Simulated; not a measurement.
Reactions of CH₈AlNSi (`[NH2][AlH][CH2][SiH3]`).

Calculated with an electronic-structure code (gas phase, PBE0-D4/def2-TZVP geometries, no zero-point term in ΔE). CBS: MP2 limit from def2 TZ/QZ plus the TZ coupled-cluster correction, frozen cores. This one scheme is used for every species. DFT in def2-TZVPP. Triplets are unrestricted, without spin–orbit coupling. For Br, Se outer-core shells are correlated without core-valence functions, which leaves a few kJ/mol of doubt a bond. Scalar relativity is left out up to krypton. One conformer a species, not always the lowest.

```tsv
reaction	MP2/CBS(def2) (kJ/mol)	ωB97M-V (kJ/mol)	ωB97X-V (kJ/mol)
`[NH2][AlH][CH2][SiH3]` → `CN[SiH2][AlH2]`	179	170	157
`[NH2][AlH][CH2][SiH3]` → `[CH2]` (triplet) + `[NH2][AlH][SiH3]`	505	491	489
`[NH2][AlH][CH2][SiH3]` + HBr → `[SiH3][CH2][AlH][Br]` + NH₃	-79	-73	-73
`[NH2][AlH][CH2][SiH3]` + `[SiH3][SiH2][SiH3]` → `[SiH3][CH2][AlH][SiH3]` + `N[SiH2][SiH3]`	74	72	69
`[NH2][AlH][CH2][SiH3]` + `C#C` → `C#[C][AlH][NH2]` + `C[SiH3]`	-54	-53	-54
`[NH2][AlH][CH2][SiH3]` + `CNBS` → `C[NH][AlH][NH2]` + `[SiH3]CBS`	31	36	34
`[NH2][AlH][CH2][SiH3]` → `N[CH]([AlH2])[SiH3]`	221	211	207
`[NH2][AlH][CH2][SiH3]` + `C=C(O)C=N` → `N=[CH][AlH][CH2][SiH3]` + `C=C(N)O`	173	159	157
`[NH2][AlH][CH2][SiH3]` + H–F → `[F][AlH][CH2][SiH3]` + NH₃	-92	-94	-96
`[NH2][AlH][CH2][SiH3]` + `FCC=[Se]` → `[NH2][AlH][CH2]C=[Se]` + `FC[SiH3]`	10	10	10
```

**Question.** Give the CCSD(T)/CBS values in the same order. (Best estimate.)

**Answer.** Computed: 166, 482, -76, 71, -54, 32, 215, 167, -92, 12 kJ/mol.

Largest T1 diagnostic: 0.017, for `[NH2][AlH][CH2]C=[Se]`.

Wall-clock times of runs on species here (2 to 13 atoms): PBE0-D4/def2-TZVPP single point (25 runs), 0.15 to 8 s each; wB97X-V/def2-TZVPP single point (25 runs), 0.4 to 19 s each; PBE0-D4/def2-TZVP relaxation (25 runs), 0.76 s to 1.9 min each; PBE0-D4/def2-TZVP vibrational analysis (19 runs), 1.2 s to 6.6 min each. They ran on 2 to 4 threads of various AMD EPYC, Arm Neoverse and Intel Xeon processors (where recorded). Some hosts were shared, so the times are rough. The program was a development build.
